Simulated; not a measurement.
Isolated molecules relaxed with PBE0-D4/def2-TZVP; ΔE leaves out vibrations. CBS: MP2 limit from def2 TZ/QZ plus the TZ coupled-cluster correction, frozen cores. This one scheme is used for every species. DFT in def2-TZVPP. Each species was taken in one conformer, which may not be the lowest.

Reaction (substitution at a C–O bond): `OC(O)(F)O[SiH3]` + HCl → `OC(O)(F)Cl` + `O[SiH3]`

`OC(O)(F)O[SiH3]`:

Cartesian coordinates in Å:
```
O 0.938 -1.098 0.023
C -0.155 -0.667 -0.700
O -1.039 -1.666 -1.000
F 0.282 -0.214 -1.909
O -0.753 0.334 -0.010
Si 0.079 1.480 0.882
H 1.378 -1.791 -0.481
H -1.562 -1.835 -0.211
H 1.232 2.003 0.115
H 0.528 0.915 2.176
H -0.927 2.540 1.114
```

HCl:

Cartesian coordinates in Å:
```
Cl 0.253 0.154 0.567
H -0.253 -0.154 -0.567
```

`OC(O)(F)Cl`:

Cartesian coordinates in Å:
```
O -0.661 -0.610 -0.812
C -0.190 0.140 0.223
O 1.124 0.479 0.112
F -0.966 1.236 0.250
Cl -0.354 -0.705 1.790
H -0.186 -1.448 -0.817
H 1.234 0.907 -0.747
```

`O[SiH3]`:

Z-matrix (Å, degrees):
```
Si
O 1 1.648
H 1 1.489 2 111.7
H 1 1.489 2 111.7 3 120.9
H 1 1.481 2 105.9 3 -119.6
H 2 0.957 1 117.9 3 -60.5
```

```json
{"level": "PBE-D4", "ΔE (kJ/mol)": "31.0"}
{"level": "B2PLYP", "ΔE (kJ/mol)": "39.0"}
{"level": "r2SCAN", "ΔE (kJ/mol)": "37.8"}
{"level": "MP2/def2-TZVPP", "ΔE (kJ/mol)": "40.8"}
{"level": "SCS-MP2/def2-TZVPP", "ΔE (kJ/mol)": "42.4"}
{"level": "CCSD/def2-TZVPP", "ΔE (kJ/mol)": "49.4"}
{"level": "SCS-MP2/def2-QZVPP", "ΔE (kJ/mol)": "39.5"}
{"level": "CCSD/CBS(def2)", "ΔE (kJ/mol)": "44.3"}
```

Q: What does CCSD(T)/CBS give? (Best estimate.)

A: The calculation gave: +41.5 kJ/mol. The listed levels differ from it by -10.5, -2.5, -3.7, -0.7, 0.9, 7.9, -2.0, 2.8 kJ/mol.

Largest T1 diagnostic among the species: 0.012.

In def2-TZVPP, CCSD(T) changes the Hartree–Fock value by −10.6 kJ/mol (the triples alone add −2.7 kJ/mol) and MP2 changes it by −16.4 kJ/mol. The D4 term adds +4.3 kJ/mol with B3LYP and +2.7 kJ/mol with PBE0; it sums over pairs of atoms, weighted by their polarisabilities, and B3LYP, whose exchange is more repulsive, gets the larger term. From PBE to PBE0 (25 % exact exchange), in def2-TZVPP and without D4, ΔE moves by +8.6 kJ/mol.

B3LYP here is the variant with VWN-RPA as its local correlation; programs differ in this.

CCSD(T)/CBS has its own doubt, a few kJ/mol and more with outer-core shells, so smaller differences from it don't rank the levels.

Wall times of runs on species here (2 to 11 atoms): CCSD(T)/def2-QZVPP single point, 0.95 s on 2 threads; PBE-D4/def2-TZVPP single point (4 runs), 0.25 to 2.8 s each on 2 to 4 threads; PBE0-D4/def2-TZVPP single point (4 runs), 0.2 to 3.4 s each on 2 to 4 threads; PBE0-D4/def2-TZVP relaxation (4 runs), 0.65 to 66 s each on 2 to 4 threads; PBE0-D4/def2-TZVP vibrational analysis (3 runs), 1.5 s to 1.9 min each on 2 threads; CCSD(T)/def2-TZVPP single point (4 runs), 0.25 s to 1.9 min each on 2 to 4 threads. They ran on Arm Neoverse V1 or Intel Xeon 6975P-C (where recorded). Some hosts were shared with other jobs. The program was a development build.
